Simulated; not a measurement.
The numbers below are computed, except where a source is named.
Removal energies from the einsteinium ion Es6+, [Hg] 5f8 6p5, by Delta-SCF beside the eigenvalue of the level emptied. Code: a radial shooting solver on a logarithmic mesh with Libxc functionals. Model: non-relativistic Kohn-Sham, PBE, spin-polarised, spherical densities, point nucleus. Open shells are filled with parallel spins first.

removed from         final configuration  Delta-SCF (eV)  -eigenvalue (eV)
6p                          [Hg] 5f8 6p4          96.578            89.851
5f                          [Hg] 5f7 6p5          100.60            90.837
6s            [Xe] 4f14 5d10 5f8 6s1 6p5          115.49            108.27
5d             [Xe] 4f14 5d9 5f8 6s2 6p5          228.59            217.37

Timing: 5 timed runs behind this needed 0.33 s of wall time each, on one thread (processor not recorded).
